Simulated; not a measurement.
The numbers below are computed, except where a source is named.
Ta, 73 electrons, occupied as [Xe] 4f14 5d3.5 6s1.5 (fractional occupations, a model configuration).

Code: a radial shooting solver on a logarithmic mesh with Libxc functionals. Model: Dirac Kohn-Sham, LDA (Slater exchange, Perdew-Wang correlation), spin-unpolarised, spherical densities, point nucleus; open shells are shared between the two j in proportion to 2j + 1.

Energy parts (eV):
part                       energy
total                  -424949.67
kinetic                 477020.77
electron-nucleus      -1060267.36
Hartree                 166679.31
exchange-correlation     -8382.40

Orbitals (lengths in bohr, moments of r in powers of bohr; r(max) is where P^2 peaks):
orbital  occ.  eigenvalue (eV)      <r>       <r^4>      <r^2>   r(max)  small-component weight
1s1/2       2        -67221.39  0.01867   6.217e-07  0.0004792  0.01168                7.55e-02
2s1/2       2        -11542.13  0.07838  0.00009354   0.007323  0.06709                1.71e-02
2p1/2       2        -11033.57  0.06489  0.00005646   0.005236  0.04993                1.71e-02
2p3/2       4        -9764.655  0.07273  0.00008130   0.006439  0.05667                1.55e-02
3s1/2       2        -2642.726   0.2045    0.003475    0.04794   0.1891                5.60e-03
3p1/2       2        -2416.375   0.1944    0.003073    0.04403   0.1771                5.55e-03
3p3/2       4        -2143.278   0.2090    0.004027    0.05066   0.1910                5.08e-03
3d3/2       4        -1760.038   0.1830    0.002746    0.03935   0.1496                4.97e-03
3d5/2       6        -1700.507   0.1875    0.002983    0.04117   0.1535                4.84e-03
4s1/2       2        -537.3935   0.4589     0.08249     0.2381   0.4294                1.84e-03
4p1/2       2        -444.1336   0.4645     0.09055     0.2460   0.4294                1.75e-03
4p3/2       4        -381.0145   0.4979      0.1192     0.2823   0.4589                1.57e-03
4d3/2       4        -227.5524   0.5167      0.1559     0.3099   0.4563                1.38e-03
4d5/2       6        -215.9571   0.5282      0.1702     0.3238   0.4657                1.33e-03
4f5/2       6         -25.0646   0.6342      0.6660     0.5123   0.4378                9.13e-04
4f7/2       8         -23.0792   0.6453      0.7275     0.5319   0.4430                8.92e-04
5s1/2       2         -72.1340    1.101       2.770      1.365   0.9886                4.00e-04
5p1/2       2         -45.0638    1.222       4.483      1.696    1.065                3.24e-04
5p3/2       4         -36.2615    1.332       6.412      2.019    1.152                2.75e-04
5d3/2     1.4          -3.6192    2.246       89.18      6.271    1.571                1.04e-04
5d5/2     2.1          -3.0579    2.370       114.2      7.023    1.630                9.39e-05
6s1/2     1.5          -5.3701    3.328       259.9      12.66    2.778                4.31e-05

The highest occupied level is 5d5/2 at -3.058 eV. The density falls to 0.001 e/bohr^3 at r = 4.86 bohr. Summed over all electrons, <r^2> = 70.17 bohr^2, which gives a Langevin (diamagnetic) susceptibility term of -55.6 x 10^-6 cm^3/mol.

Run time: the run behind this took 0.26 s of wall time on one thread (processor not recorded).
